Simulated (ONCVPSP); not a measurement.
**radium (Ra): variants of one ONCV potential**

Base potential:

```
Element                 : Ra (Z = 88)
Generator               : ONCVPSP 4.0.1
Type                    : optimised norm-conserving Vanderbilt (ONCV)
Functional              : LDA (Perdew-Zunger)
Relativity              : scalar-relativistic
Frozen core             : [Xe] 4f14 5d10
Valence charge          : 10
Reference configuration : 6s2 6p6 7s2
Partial waves           : 6s+7s: rc 2.85 bohr, ncon 4, nbas 8, qcut 3.3 1/bohr, 2 projectors; 6p: rc 3.50 bohr, ncon 4, nbas 8, qcut 3.7 1/bohr, 2 projectors, debl 1.2 Ha; d scattering state at 0.24 Ha: rc 3.25 bohr, ncon 4, nbas 7, qcut 3.4 1/bohr, 2 projectors, debl 3.9 Ha
Local potential         : polynomial inside 1.95 bohr (lpopt 1, dvloc0 0 Ha)
Core correction         : none
```

In the d channel the program set the typed energies aside and used 0.050, 3.950 Ha.

Cutoffs, loose and tight: the cutoffs (Ha) at which the residual kinetic energy of the hardest occupied pseudo-wave falls to 1 and 0.1 mHa per electron. They do not see the model core or the augmentation charge, which bear on the density cutoff. Test errors are all-electron minus pseudo excitation energies from the reference, over the configurations 6s2 6p6 7s1; 6s2 6p6 7s0; 6s2 6p6 7s1.5; 6s2 6p6 6d1 7s1. A dash means not determined; rows that change the core or the reference have their own tests.

For the base: The cutoffs count occupied waves only; projector 2 of the d channel, the hardest unoccupied one, needs 10 Ha at the loose tolerance.

| change | outcome | cutoff, loose | cutoff, tight | bound ghosts | GHOST(+) flags above zero | largest test error (meV) |
| --- | --- | --- | --- | --- | --- | --- |
| base | generated, projector energies reset by the program | 3.9 Ha | 7.1 Ha | none | s | -4.6 |
| all radii scaled by about 0.79 (s 2.24, p 2.76, d 2.56 bohr); local potential polynomial inside 1.54 bohr (lpopt 1, dvloc0 0 Ha) | generated, projector energies reset by the program | 25 Ha | 35 Ha | none | s, p, d | -3.7 |
| all radii scaled by about 0.87 (s 2.48, p 3.04, d 2.84 bohr); local potential polynomial inside 1.70 bohr (lpopt 1, dvloc0 0 Ha) | generated, projector energies reset by the program | 6.8 Ha | 27 Ha | none | s, p | -4.1 |
| all radii scaled by about 1.05 (s 2.98, p 3.66, d 3.40 bohr); local potential polynomial inside 2.04 bohr (lpopt 1, dvloc0 0 Ha) | generated, projector energies reset by the program | 3.8 Ha | 5.8 Ha | none | none | -4.8 |
| all radii scaled by about 1.11 (s 3.16, p 3.88, d 3.60 bohr); local potential polynomial inside 2.16 bohr (lpopt 1, dvloc0 0 Ha) | generated, projector energies reset by the program | 3.8 Ha | 5.2 Ha | none | none | -5.3 |
| all radii scaled by about 1.32 (s 3.76, p 4.62, d 4.28 bohr); local potential polynomial inside 2.56 bohr (lpopt 1, dvloc0 0 Ha) | generated, projector energies reset by the program | 3.5 Ha | 4.4 Ha | none | s | -12 |

**Question.** What comes out with this change to the base: all radii scaled by about 1.22 (s 3.48, p 4.28, d 3.96 bohr); local potential polynomial inside 2.38 bohr (lpopt 1, dvloc0 0 Ha)?

**Answer.** outcome: generated, projector energies reset by the program; cutoff, loose: 3.7 Ha; cutoff, tight: 4.5 Ha; bound ghosts: none; GHOST(+) flags above zero: none; largest test error (meV): -7.1.

Reading the sweep of the scale of all radii (base = 1) (base included, trends over the rows without a ghost): The loose cutoff falls from 25 Ha at 0.79 to 3.5 Ha at 1.32. A larger radius leaves more room for a smooth pseudo-wave, so fewer plane waves are needed; a smaller one forces it to follow the all-electron wave where it bends sharply. The median size of the test errors (rows with all tests solved) rises from 2.0 meV at 0.79 to 5.7 meV at 1.32, with one reversal. More of the atom is replaced by a form fitted at one configuration, so other configurations suffer as the radius grows.

Cost: 7 timed runs behind this took 4.8 to 6.8 s of wall time each (median 5.8 s), on one thread (processor not recorded).
